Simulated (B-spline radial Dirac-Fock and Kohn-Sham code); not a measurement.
Level of theory: Dirac-Fock energy differences between relaxed states, corrected for Breit and QED terms; an atomic code on a B-spline grid. Free neutral atoms up to Cf, the lines Kα1, Kβ1, Lα1, Lβ1, Lβ2, Lγ1, Lℓ and Mα1 where both subshells are closed (so no Lα of most 3d metals and no Mα of most lanthanides); Na, Y were not searched.

**Question.** Ge Kα1 is computed at 9885.6 eV. Which of the searched lines of other elements lie within 99 eV and could overlap it in an energy-dispersive spectrum?

**Answer.** At Lℓ at 9887.3 eV (+2); W Lβ2 at 9958.2 eV (+73).
